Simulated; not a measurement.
Species: Hs II. Configuration: [Rn] 5f14 6d5 7s2 (the NIST ground configuration).

Method: scalar-relativistic Kohn-Sham, PBEsol, spin-unpolarised, spherical densities, point nucleus; computed with a radial shooting solver on a logarithmic mesh with Libxc functionals.

Energy parts (hartree):
| part | energy |
|---|---|
| total | -42614.9752 |
| kinetic | 55451.3279 |
| electron-nucleus | -112740.4480 |
| Hartree | 15302.0789 |
| exchange-correlation | -627.9339 |

Orbitals (lengths in bohr, moments of r in powers of bohr; <r^-3> diverges for s and p1/2; r(max) is where P^2 peaks):
| orbital | occ. | eigenvalue (hartree) | <1/r> | <r^-3> | r(max) |
|---|---|---|---|---|---|
| 1s | 2 | -6435.408 | 173.8 | - | 0.005746 |
| 2s | 2 | -1287.292 | 40.91 | - | 0.03663 |
| 2p | 6 | -985.9541 | 29.84 | 97650 | 0.03348 |
| 3s | 2 | -341.3568 | 14.65 | - | 0.1056 |
| 3p | 6 | -260.6621 | 11.65 | 25300 | 0.1133 |
| 3d | 10 | -209.0101 | 10.55 | 2336 | 0.09361 |
| 4s | 2 | -95.51486 | 6.401 | - | 0.2341 |
| 4p | 6 | -69.42642 | 5.266 | 7219 | 0.2599 |
| 4d | 10 | -49.75557 | 4.726 | 625.2 | 0.2624 |
| 4f | 14 | -30.92522 | 4.375 | 146.3 | 0.2219 |
| 5s | 2 | -23.96848 | 3.010 | - | 0.4691 |
| 5p | 6 | -15.40106 | 2.478 | 1999 | 0.5347 |
| 5d | 10 | -8.37856 | 2.104 | 150.1 | 0.5904 |
| 5f | 14 | -1.94215 | 1.628 | 23.39 | 0.6699 |
| 6s | 2 | -4.25056 | 1.328 | - | 0.9492 |
| 6p | 6 | -2.09437 | 1.013 | 357.5 | 1.159 |
| 6d | 5 | -0.51987 | 0.6567 | 13.55 | 1.572 |
| 7s | 2 | -0.58243 | 0.4888 | - | 2.268 |

The highest occupied level is 6d at -14.146 eV. The density falls to 0.001 e/bohr^3 at r = 4.29 bohr.

Time and hardware: the calculation behind this needed 0.28 s of wall time on one thread (processor not recorded).
